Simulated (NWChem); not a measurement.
System: CH$_{3}$FN$_{2}$OSi; SMILES N[Si@]1(F)N=CO1

NWChem input:

```
start job
memory heap 200 mb stack 900 mb global 1100 mb
geometry units angstroms
  N     -1.846640    -0.552192    -0.362682
  Si    -0.248108     0.008625    -0.254736
  F     -0.201169     1.429370    -0.983814
  N      1.266324    -0.928122    -0.239855
  C      1.356336    -0.570173     0.982395
  O      0.311573     0.173192     1.373914
  H     -2.383387    -0.311127    -1.177447
  H     -2.099212    -1.455633    -0.000815
  H      2.144098    -0.799310     1.678068
end
basis spherical
  * library def2-svp
end
dft
  xc pbe0
  iterations 150
end
driver
  maxiter 120
end
task dft optimize
task dft freq
```

The level has its own optimisation; frequencies are unscaled. Brackets give each atom's bonded neighbours.

Predict the main results of this run. (PBE0/def2-SVP.) Quantities: r N–Si [N(HHSi)–Si(CFNNO)] (Å); r H–N (Å); r F–Si (Å); r N–Si [N(CSi)–Si(CFNNO)] (Å); highest harmonic frequency (cm⁻¹); lowest (cm⁻¹); zero-point energy (kcal/mol); dipole (D).


```yaml
r N–Si [N(HHSi)–Si(CFNNO)] (Å): 1.679
r H–N (Å): 1.012
r F–Si (Å): 1.607
r N–Si [N(CSi)–Si(CFNNO)] (Å): 1.761
highest harmonic frequency (cm⁻¹): 3747
lowest (cm⁻¹): 141
zero-point energy (kcal/mol): 34.5
dipole (D): 2.83
```
